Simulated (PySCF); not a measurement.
Compound: C₄H₉NP₂.
Bonds: C1–P2, P2–C3, C3–P4, P2–C5, C5–C6, C6–N7 (triple). Hydrogens: H8, H9, H10 on C1; H11, H12 on C3; H13, H14 on P4; H15, H16 on C5.

Computed by this run: PySCF, PBE0-D3(BJ)/def2-SVP geometry optimisation, gas phase; density fitting, grid level 1; the optimiser is geomeTRIC in internal coordinates, started from a GFN2-xTB structure with every atom displaced at random (about 0.01 Å).

Step 0: E = -24337.8654 eV
```
atom  x, y, z in Å  |  force x, y, z in eV/Å
C1     -0.2862    1.5061    1.1895   -1.083   0.732  -0.219
P2     -0.4383   -0.2666    0.7691    0.066  -0.185  -0.314
C3      0.9996   -0.3837   -0.3923    0.696   0.100   1.315
P4      2.5918   -0.3202    0.6654   -1.446   1.105   0.451
C5     -1.7731   -0.1156   -0.5562    0.118   0.773   0.880
C6     -1.8586   -1.3196   -1.2996   -0.090   0.207  -0.061
N7     -1.8849   -2.2986   -1.8985   -0.027  -1.180  -0.691
H8     -0.2004    2.1530    0.2855    0.026  -0.221   0.337
H9      0.5710    1.6776    1.8313    0.478   0.002   0.275
H10    -1.1896    1.8295    1.7615    0.397  -0.141  -0.258
H11     1.0219    0.4519   -1.0820   -0.057   0.459  -0.481
H12     0.9699   -1.3218   -0.9298   -0.114  -0.504  -0.379
H13     2.3375   -1.5702    1.2253    0.048  -0.700   0.467
H14     3.3964   -0.8239   -0.3033    1.175  -0.625  -1.228
H15    -2.7286    0.0618   -0.0424   -0.110   0.132  -0.021
H16    -1.5474    0.7381   -1.2128   -0.076   0.046  -0.075
```

**Question.** Estimate the geometry and energy of step 1. (The exact step hangs on the optimiser's Hessian estimate; all steps are aligned on step 0, rigid shifts and turns removed.)

**Answer.** E = -24338.0374 eV, largest force 0.449 eV/Å
```
atom  x, y, z in Å  |  force x, y, z in eV/Å
C1     -0.3520    1.5477    1.2071    0.226  -0.047   0.057
P2     -0.4493   -0.2477    0.7800    0.073   0.039   0.069
C3      1.0334   -0.3919   -0.3301    0.014   0.040  -0.126
P4      2.6501   -0.3421    0.6244    0.030  -0.301  -0.314
C5     -1.7743   -0.1051   -0.5492    0.030  -0.088  -0.058
C6     -1.8879   -1.3301   -1.3183    0.029   0.105   0.075
N7     -1.9215   -2.3186   -1.9193   -0.020  -0.076  -0.058
H8     -0.1348    2.1726    0.3272   -0.055   0.048  -0.044
H9      0.4637    1.6963    1.9371   -0.147  -0.030  -0.054
H10    -1.2954    1.8743    1.6668   -0.008   0.013   0.045
H11     1.0388    0.4445   -1.0581    0.040  -0.137   0.074
H12     0.9431   -1.3396   -0.8891   -0.029   0.103   0.029
H13     2.4846   -1.6218    1.2522    0.068   0.121  -0.036
H14     3.4763   -0.8736   -0.4434   -0.234   0.171   0.342
H15    -2.7333    0.0974   -0.0465   -0.013   0.023   0.008
H16    -1.5605    0.7356   -1.2302   -0.004   0.017  -0.010
```

The energy changes by -0.1720 eV. The first-order estimate −F·Δx gives -0.4289 eV and the mean of the old and new forces, exact on a quadratic surface, -0.1802 eV. The step makes an angle of 73° with the force vector and moves no atom by more than 0.169 Å.

The cost below is that of the whole optimisation. Hardware: an Arm Neoverse V1 with one thread, no GPU, on a shared host. Cost: 79 s of wall time, 0.66 GiB resident at most.
